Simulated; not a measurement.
Results of a calculation; reference values are marked as such.
Q: The mean radii <r> (bohr) of the occupied orbitals of an atom or ion are listed with their occupations. Level of theory: Dirac Kohn-Sham, BLYP, spin-unpolarised, spherical densities, finite nucleus; Fermi nuclear charge, rms radius of each element as measured or else 0.836 A^(1/3) + 0.57 fm (a radial shooting solver on a logarithmic mesh with Libxc functionals).

| orbital | occ. | <r> |
|---|---|---|
| 1s1/2 | 2 | 0.01052 |
| 2s1/2 | 2 | 0.04319 |
| 2p1/2 | 2 | 0.03386 |
| 2p3/2 | 4 | 0.04654 |
| 3s1/2 | 2 | 0.1139 |
| 3p1/2 | 2 | 0.1056 |
| 3p3/2 | 4 | 0.1282 |
| 3d3/2 | 4 | 0.1095 |
| 3d5/2 | 6 | 0.1158 |
| 4s1/2 | 2 | 0.2447 |
| 4p1/2 | 2 | 0.2404 |
| 4p3/2 | 4 | 0.2822 |
| 4d3/2 | 4 | 0.2741 |
| 4d5/2 | 6 | 0.2855 |
| 4f5/2 | 6 | 0.2654 |
| 4f7/2 | 8 | 0.2708 |
| 5s1/2 | 2 | 0.4879 |
| 5p1/2 | 2 | 0.4976 |
| 5p3/2 | 4 | 0.5814 |
| 5d3/2 | 4 | 0.6207 |
| 5d5/2 | 6 | 0.6468 |
| 6s1/2 | 2 | 1.020 |
| 6p1/2 | 2 | 1.100 |
| 5f5/2 | 6 | 0.7820 |
| 5f7/2 | 7 | 0.8014 |
| 6p3/2 | 4 | 1.339 |
| 6d3/2 | 4 | 1.830 |
| 7s1/2 | 2 | 2.585 |
| 6d5/2 | 2 | 1.967 |

Name the element and its charge.

A: Z = 108, hassium, charge +1: Hs+ in [Rn] 5f(5/2: 6, 7/2: 7) 6d(3/2: 4, 5/2: 2) 7s2. The 1s radius gives Z: for a bare nucleus <r> = (2 gamma + 1)/(2Z) with gamma = sqrt(1 - (Z/c)^2), 0.01033 bohr for Z = 108, and screening makes it slightly larger (0.01052 here). The occupations add up to 107, and the charge is Z minus that.

Cost: the run behind this took 0.33 s of wall time on one thread (processor not recorded).
